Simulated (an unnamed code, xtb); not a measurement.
**CH3Cl2Pb−: where a starting geometry ends**

The starting geometry of this gas-phase singlet has its atoms placed at random.

```yaml
atoms:
  - { symbol: C, position_ang: [1.6835, 0.7692, -1.2349] }
  - { symbol: Cl, position_ang: [-0.1421, -2.0384, 0.7194] }
  - { symbol: Cl, position_ang: [-0.4419, -0.9319, -1.9442] }
  - { symbol: Pb, position_ang: [-0.4592, 0.9464, 0.6931] }
  - { symbol: H, position_ang: [1.0275, 1.3923, 1.0576] }
  - { symbol: H, position_ang: [1.8358, -0.3126, -0.8403] }
  - { symbol: H, position_ang: [1.2456, -0.7148, 0.5581] }
```

Question: One run relaxed it with r2SCAN-D4/def2-SVPD. What is a likely outcome?

Answer: It ends as `Cl[CH2][PbH-][Cl]`. Distances that change by over a tenth: Pb4–H5 (1.59 → 1.89 Å). Contacts that close: C1–Cl3 (2.81 → 1.84 Å), C1–Pb4 (2.89 → 2.38 Å), C1–H7 (2.37 → 1.10 Å), Cl2–Pb4 (3.00 → 2.68 Å).

The energy falls by 8.35 eV over 34 steps:

```tsv
step	E − E(last) (eV)
1	8.350
5	3.579
8	1.536
12	0.144
16	0.031
19	0.030
23	0.026
27	0.011
30	0.003
34	0.000
```

Final geometry (Å):

```yaml
atoms:
  - { symbol: C, position_ang: [0.8907, -0.4486, -0.9319] }
  - { symbol: Cl, position_ang: [0.3924, -1.2840, 2.4725] }
  - { symbol: Cl, position_ang: [0.6630, 0.4125, -2.5447] }
  - { symbol: Pb, position_ang: [-0.5595, 0.4839, 0.7032] }
  - { symbol: H, position_ang: [0.7372, 1.7908, 1.1278] }
  - { symbol: H, position_ang: [1.9547, -0.3381, -0.6850] }
  - { symbol: H, position_ang: [0.6708, -1.5064, -1.1334] }
```

From the same start GFN2-xTB reaches the same bonding as this run.

From so rough a start the end depends on the optimiser's path, so another program may land elsewhere. No frequencies were run, so the end isn't proven a minimum. Atoms past krypton carry core potentials, without spin–orbit terms. Run with the unnamed code, 29 s on 8 threads of Intel(R) Xeon(R) 6975P-C (Granite Rapids) (shared host).
